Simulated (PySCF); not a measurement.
2-chloroprop-1-ene (C₃H₅Cl), SMILES C=C(C)Cl. Heavy atoms are numbered as in [CH2:1]=[C:2]([CH3:3])[Cl:4]. Hydrogens are named by the atom that carries them.

Geometry optimised at PBE-D3(BJ)/def2-SVP.

The numbers are results of PBE/def2-TZVP in PySCF, not measurements.

ESP charges are fitted to the potential on shells at 1.4 to 2.0 van der Waals radii. Atomic charges (e), one atom of each kind:

```json
[
 {"atom": "C1 (CH2)", "ESP fit": "-0.57", "IAO": "-0.35", "Mulliken": "-0.31", "meta-Löwdin": "-0.29", "Löwdin": "-0.23"},
 {"atom": "C2", "ESP fit": "0.29", "IAO": "0.02", "Mulliken": "0.12", "meta-Löwdin": "0.04", "Löwdin": "-0.50"},
 {"atom": "C3 (CH3)", "ESP fit": "-0.55", "IAO": "-0.43", "Mulliken": "-0.34", "meta-Löwdin": "-0.35", "Löwdin": "-0.30"},
 {"atom": "Cl4", "ESP fit": "-0.12", "IAO": "-0.05", "Mulliken": "-0.12", "meta-Löwdin": "-0.07", "Löwdin": "0.36"},
 {"atom": "H on C1", "ESP fit": "0.21", "IAO": "0.17", "Mulliken": "0.13", "meta-Löwdin": "0.14", "Löwdin": "0.13"},
 {"atom": "H on C3", "ESP fit": "0.17", "IAO": "0.16", "Mulliken": "0.14", "meta-Löwdin": "0.13", "Löwdin": "0.14"}
]
```

Computed Mayer and Wiberg (Löwdin basis) orders of the bonds:
```
bond    Mayer  Wiberg
------  -----  ------
C1–C2    1.89    2.11
C2–C3    0.98    1.31
C2–Cl4   1.04    1.62
```
